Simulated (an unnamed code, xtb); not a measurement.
One start, two levels: CH7FSi2 (intended: SMILES FC[SiH2][SiH3]), all coordinates scaled by 0.85.

```xyz
11

F      1.3436    -1.2200     0.6005
C      0.4552    -0.6910     1.1572
Si    -0.6668    -0.2933     0.1081
Si     0.0554     0.9183    -1.1623
H      0.7717     0.0857     1.5881
H      0.0909    -1.2795     1.7975
H     -1.6197     0.2515     0.7055
H     -1.0727    -1.3198    -0.4780
H      1.0096     0.3732    -1.7574
H      0.4619     1.9423    -0.5722
H     -0.8292     1.2327    -1.9873
```
Charge 0, spin multiplicity 1.

With GFN2-xTB as run in xtb the first stationary point (minimum) lies 282.7 kcal/mol below the start; the intended bonds are there; point group C1.

Q: What does B3LYP (VWN5)/def2-TZVP, restricted (unnamed code) give from the same start?

A: The same connectivity: the first stationary point (minimum) lies 229.2 kcal/mol below the start; the intended bonds are there; point group C1.
Bonds (Å): F1–C2 1.407, C2–Si3 1.908, C2–H5 1.094, C2–H6 1.094, Si3–Si4 2.352, Si3–H7 1.487, Si3–H8 1.484, Si4–H9 1.482, Si4–H10 1.485, Si4–H11 1.484; angles (°): F1–C2–Si3 110.1, F1–C2–H5 107.7, F1–C2–H6 107.6, Si3–C2–H5 111.6, Si3–C2–H6 111.6, H5–C2–H6 108.0, C2–Si3–Si4 111.5, C2–Si3–H7 106.8, C2–Si3–H8 109.2, Si4–Si3–H7 110.4, Si4–Si3–H8 110.6, H7–Si3–H8 108.3, Si3–Si4–H9 111.0, Si3–Si4–H10 110.0 (the first ones only). B3LYP (VWN5): Another start of this set ends 57.4 kcal/mol lower at this level (F[SiH2]C[SiH3]; C1). Bonds are judged by distance (1.2 times the sum of covalent radii, 1.32 for bridging hydrogen, 1.5 where pieces are held stiffly; atoms across a flat four-ring of two O, N, S or halogen bridges, and doubly bridged s-block atoms, are not joined).
